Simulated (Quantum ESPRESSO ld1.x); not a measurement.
Values are calculated unless marked as measured or tabulated.
All-electron atom: Fm2+ in [Hg] 5f12 6p5 7s1 (not the ground configuration). Level of theory: Dirac Kohn-Sham, LDA (Slater exchange, VWN5 correlation), spin-unpolarised, spherical densities, point nucleus; open shells are shared between the two j in proportion to 2j + 1 (ld1.x of Quantum ESPRESSO 7.5). Some entries of the table are withheld. Estimate them.

orbital     occ.  eigenvalue (eV)  <r^2> (bohr^2)  <1/r> (bohr^-1)
1s1/2          2      -142484.071       0.0002042            144.9
2s1/2          2       -27506.839        0.002967            37.33
2p1/2          2       -26583.579             (1)            37.14
2p3/2          4       -20733.234             (2)            25.11
3s1/2          2        -7134.225             (3)              (4)
3p1/2          2        -6716.763         0.01719            13.27
3p3/2          4        -5339.309         0.02322            10.07
3d3/2          4        -4704.706             (5)            9.976
3d5/2          6        -4440.391             (6)            9.395
4s1/2          2        -1914.341         0.08804            5.742
4p1/2          2        -1722.349         0.08693            5.619
4p3/2          4        -1348.164          0.1128            4.520
4d3/2          4        -1051.207             (7)            4.350
4d5/2          6         -984.911             (8)            4.144
4f5/2          6              (9)          0.1062            3.908
4f7/2          8             (10)          0.1098            3.831
5s1/2          2         -454.342          0.3591            2.609
5p1/2          2         -375.284          0.3830            2.492
5p3/2          4         -277.795          0.4983            2.069
5d3/2          4         -163.816          0.6027            1.849
5d5/2          6         -149.456          0.6503            1.765
6s1/2          2          -79.321           1.738            1.084
6p1/2    1.66667          -55.733           2.156           0.9626
6p3/2    3.33333          -40.409           3.057           0.7826
5f5/2    5.14286          -25.324           1.407            1.246
5f7/2    6.85714          -23.311           1.512            1.206
7s1/2          1          -17.861           10.64           0.4084

Answer. 
(1) 2p1/2 <r^2> (bohr^2): 0.002004
(2) 2p3/2 <r^2> (bohr^2): 0.003161
(3) 3s1/2 <r^2> (bohr^2): 0.01930
(4) 3s1/2 <1/r> (bohr^-1): 13.40
(5) 3d3/2 <r^2> (bohr^2): 0.01723
(6) 3d5/2 <r^2> (bohr^2): 0.01881
(7) 4d3/2 <r^2> (bohr^2): 0.1097
(8) 4d5/2 <r^2> (bohr^2): 0.1175
(9) 4f5/2 eigenvalue (eV): -593.149
(10) 4f7/2 eigenvalue (eV): -574.732

The calculation behind this took 1.9 s of wall time on one thread (processor not recorded).
